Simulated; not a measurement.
**Ligand exchange: Si(CH3)F3 + C2H4ClF → SiF4 + C3H7Cl**

Species: Si(CH3)F3 (methyltrifluorosilane), singlet; C2H4ClF (1-chloro-1-fluoroethane) `CC(F)Cl`, singlet; SiF4 (silicon tetrafluoride) `F[Si](F)(F)F`, singlet; C3H7Cl (2-chloropropane) `CC(C)Cl`, singlet. The partners trade CH3 for F: Si–CH3 and C–F bonds give way to Si–F and C–CH3.

Shapes, held fixed at every level: PBE0-D4/def2-TZVP. Programs: an electronic-structure code. The zero-point and thermal change to 298 K, harmonic and unscaled (PBE0-D4/def2-TZVP), is +4.2 kJ/mol.

```csv
level,kind,ΔH(298 K) (kJ/mol),less CCSD(T)/CBS estimate
HF/def2-SVP,Hartree–Fock,-138.7,+27.1
r2SCAN-D4/def2-TZVPP,meta-GGA,-149.2,+16.6
PBE0-D4/def2-TZVPP,global hybrid,-145.8,+20.0
B2PLYP/def2-TZVPP,double hybrid,-156.6,+9.2
CCSD/def2-SVP,coupled cluster or CI,-148.1,+17.7
CCSD(T)/def2-TZVPP,coupled cluster or CI,-163.8,+2.0
CCSD/def2-TZVPP,coupled cluster or CI,-165.5,+0.3
CCSD(T)/CBS estimate,coupled cluster or CI,-165.8,0.0
```

The highest level, CCSD(T)/CBS estimate, gives ΔH(298 K) = -165.8 kJ/mol; the levels span -165.8 to -138.7. The column of differences is taken from that level and isn't an error. No measured value is set beside it here. The CBS estimate extrapolates MP2 from def2-TZVPP and def2-QZVPP and adds CCSD(T) − MP2 in the triple-zeta set, cores frozen.

Time and hardware: 24 of the runs behind this (inputs of 5 to 11 atoms) needed 0.9 s to 6.8 min of wall time each (median 4 s), on 2 to 4 threads of Arm Neoverse V1 or Arm Neoverse V2 (where recorded). Some hosts were shared, and the program was a development build.
